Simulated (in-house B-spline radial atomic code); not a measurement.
# wB97X excitations of the thorium ion Th⁴⁺

Method: wB97X. Computed with a B-spline radial code for spherical atoms: linear response of the closed shell [Xe] 4f14 5d10 6s2 6p6 with the functional's adiabatic kernel; scalar-relativistic (spin-free one-electron X2C), finite nucleus, no spin-orbit coupling, no double excitations, S, P, D and F terms only; shells from n = 4 respond. Only terms of natural parity with L up to 3 were computed.

Spin-orbit coupling is strong here, so these LS terms don't match observed levels.

Command:
```bash
python run_td.py task.json out
```
Settings (radii: box in bohr, nucleus in fm):
```
Z                        90
electrons                86
configuration            [Xe] 4f14 5d10 6s2 6p6
hamiltonian              x2c
method                   wb97x
box_radius               19.1
rms_radius               5.7848
intervals                70
```

Time taken, with all properties: 3.9 s on 1 thread of Intel(R) Xeon(R) 6975P-C (Granite Rapids), with other jobs on the host.

The lowest states, in the order of their Tamm-Dancoff energies; the method's threshold (minus the highest occupied level) is 59.22 eV. Labels give the largest channel, * marks a mixed state, and oscillator strengths are full-response dipole values. Semilocal kernels can invert the small singlet-triplet splittings of Rydberg terms. Energies in eV:

| state | full response | Tamm-Dancoff | oscillator strength |
| --- | --- | --- | --- |
| 6p → 5f 3D | 18.316 | 18.387 | - |
| 6p → 5f 1D | 21.529 | 21.749 | - |
| 6p → 6d 3P | 22.777 | 22.839 | - |
| 6p → 6d 3F | ? | ? | - |
| 6p → 6d 1F | 24.164 | 24.193 | - |
| 6p → 7s 3P | 26.696 | 26.705 | - |
| 6p → 7s 1P | 26.796 | 26.868 | 0.0264 |
| 6p → 6d 1P | ? | ? | ? |
| 6p → 7p 3S | 32.74 | 32.76 | - |
| 6p → 7p 3D | 33.25 | 33.26 | - |
| 6p → 7p 1D | 33.34 | 33.36 | - |
| 6p → 7p 1S | 34.50 | 34.63 | - |
| 6p → 7d 3P | 39.79 | 39.81 | - |
| 6p → 7d 3F | 40.10 | 40.12 | - |
| 6p → 7d 1F | 40.55 | 40.55 | - |
| 6p → 8s 3P | 40.59 | 40.60 | - |
| 6p → 8s 1P | 40.68 | 40.68 | 0.137 |
| 6p → 6f 3D | 40.71 | 40.71 | - |
| 6p → 6f 1D | 40.86 | 40.87 | - |
| 6p → 7d 1P | 41.12 | 41.26 | 0.485 |
| 6s → 5f 3F | 42.54 | 42.59 | - |
| 6p → 8p 3S | 43.04 | 43.05 | - |

Question: Where does 6p → 6d 3F lie?

Answer: At 23.023 eV in full response, 23.112 eV in Tamm-Dancoff.

Question: Where does 6p → 6d 1P lie?

Answer: At 28.199 eV in full response, 28.893 eV in Tamm-Dancoff, oscillator strength 6.76.

Question: How large is the singlet-triplet splitting of 6p → 5f (D terms) in Tamm-Dancoff?

Answer: 3.36 eV, from the unrounded values.

Question: What polarisabilities and dispersion coefficient does the method give?

Answer: Dipole 7.651 bohr³, quadrupole 28.33 bohr⁵, C6 54.72 hartree·bohr⁶ for two such species.
